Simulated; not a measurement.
Consider the ligand exchange at the Se–Si bond: `C[Se][SiH2][Se]C` + `[SiH3][SeH]` → `C[Se][Se][SiH3]` + `C[Se][SiH3]`.

Computed with an electronic-structure code on PBE0-D4/def2-TZVP structures; ΔE is electronic, products minus reactants. CCSD(T)/CBS adds triple-zeta CCSD(T) − MP2 to the extrapolated MP2 energy (def2 sets, frozen cores). Functionals use def2-TZVPP. For Se outer-core shells are correlated without core-valence functions, which leaves a few kJ/mol of doubt a bond. Scalar relativity is left out up to krypton. Each species was taken in one conformer, which may not be the lowest.

Task: Is it downhill or uphill in electronic energy at CCSD(T)/CBS, and by how much? (Estimate.)

Result: Computed: Uphill: ΔE = +12.0 kcal/mol.

Task: What do these levels give: PBE0-D4, HF/def2-TZVPP, SCS-MP2/def2-TZVPP, CCSD(T)/def2-TZVPP, MP2/def2-QZVPP, CCSD/CBS(def2)? (An estimate is asked.)

Result: The calculation gave: PBE0-D4 11.5, HF/def2-TZVPP 11.1, SCS-MP2/def2-TZVPP 11.5, CCSD(T)/def2-TZVPP 12.0, MP2/def2-QZVPP 12.5, CCSD/CBS(def2) 12.2 kcal/mol.

Largest T1 diagnostic among the species: 0.010.

In def2-TZVPP, CCSD(T) changes the Hartree–Fock value by +0.9 kcal/mol (the triples alone add −0.1 kcal/mol) and MP2 changes it by +1.4 kcal/mol. From PBE to PBE0 (25 % exact exchange), in def2-TZVPP and without D4, ΔE moves by +1.1 kcal/mol.

Wall-clock times of runs on species here (6 to 13 atoms): PBE0-D4/def2-TZVPP single point (4 runs), 1.4 to 7 s each on 2 to 4 threads, plus one NVIDIA H100 GPU for one of the runs; PBE0-D4/def2-TZVP vibrational analysis (3 runs), 33 s to 4 min each on 2 to 4 threads. The processor was AMD EPYC 7R13 (where recorded). Some hosts and some GPUs were shared, so the times are rough. The program was a development build.
